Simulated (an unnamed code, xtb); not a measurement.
**Isomers of C2H6BeFSi in order of energy**

6 gas-phase structures of C2H6BeFSi, found in a search over its isomers (lower ones may exist). Each was relaxed with GFN2-xTB; where two conformers were screened, the lower at r2SCAN-D4/def2-SVP is listed:

A. `C[Si](C)[Be][F]`, a doublet
B. a doublet given by its coordinates
C. a doublet given by its coordinates
D. `CC[SiH][Be][F]`, a doublet
E. `[BeH][C](C)[SiH2]F`, a doublet
F. `[BeH][Si](F)CC`, a doublet

C (Å):

```xyz
11

C     0.5985   -0.8456   -0.5225
C     0.7878    0.1273   -1.5903
Be   -0.9314   -0.0935   -1.0167
F    -2.2803    0.2487   -1.0834
Si    1.2933   -0.4307   -3.3057
H     0.7415   -1.8830   -0.7927
H     1.0430   -0.6133    0.4364
H     1.2003    1.0762   -1.2640
H     0.3855   -1.4757   -3.7906
H     1.2907    0.7227   -4.2035
H     2.6458   -1.0033   -3.2397
```

Close contacts (Å): C1–C2 1.46, C1–Be3 1.77, C2–Be3 1.83, C2–Si5 1.87, Be3–F4 1.39, C1–H6 1.08, C1–H7 1.08, C2–H8 1.08, Si5–H9 1.47, Si5–H10 1.46, Si5–H11 1.47.

B (Å):

```tsv
atom	x (Å)	y (Å)	z (Å)
C	1.0042	0.4231	0.0284
C	0.3616	0.1245	-1.2271
Be	1.3117	1.6988	-1.1950
F	-1.6889	1.9725	-0.9638
Si	-1.4590	0.4382	-1.4317
H	1.8375	2.6849	-1.8043
H	0.3659	0.7447	0.8403
H	1.7902	-0.2437	0.3574
H	0.8131	-0.6662	-1.8127
H	-2.2970	-0.3087	-0.4994
H	-1.9130	0.3736	-2.8108
```

Close contacts (Å): C1–C2 1.44, C1–Be3 1.79, C2–Be3 1.84, C2–Si5 1.86, F4–Si5 1.62, C1–H7 1.08, C1–H8 1.08, C2–H9 1.08, Be3–H6 1.27, Si5–H10 1.46, Si5–H11 1.45.

Problem. Estimate their order in r2SCAN-D4/def2-SVP energy at these geometries, lowest first.

Solution. Calculated order at r2SCAN-D4/def2-SVP: A (0.0), D (42.5), C (74.3), B (164.3), F (167.7), E (167.8) kJ/mol. Less than 1 kcal/mol parts B and F; F and E, so the order within those pairs means little.

Energies above the lowest of each column, in kJ/mol; the last columns are at PBE0-D3(BJ)/def2-SVP geometries and were run for some of them only (a dash: not run or not comparable):

```
structure  GFN2-xTB  HF/STO-3G  r2SCAN-D4/def2-SVP  PBE0-D3(BJ)/def2-SVP  CCSD(T)/def2-SVP + ΔMP2/def2-TZVPP
        A      34.2        0.0                 0.0                   0.0                                 0.0
        D      19.3       46.3                42.5                  37.6                                40.2
        C      53.9      123.5                74.3                  72.0                                   –
        B       7.3      291.7               164.3                     –                                   –
        F       0.0      248.8               167.7                     –                                   –
        E      50.1      239.1               167.8                     –                                   –
```

CCSD(T)/def2-SVP + ΔMP2/def2-TZVPP puts A lowest of those it was run on; GFN2-xTB picks F. Some further structures that were screened fall inside this span and aren't listed. Flexible structures stand in one conformer each, not always the lowest. Frequencies (PBE0-D3(BJ)/def2-SVP) were run for A, D alone. Open shells are spin-unrestricted. ΔMP2 is the change of the MP2 energy from the smaller to the larger basis.

Over these structures GFN2-xTB departs from r2SCAN-D4/def2-SVP by 72.1 kJ/mol on average once a common shift is removed. The r2SCAN-D4/def2-SVP energy: about 3.5 s on a shared host (unnamed code).

Hardware for the timed runs behind this: 2 threads of Arm Neoverse V1. The machines were shared, and the unnamed code was a development build.
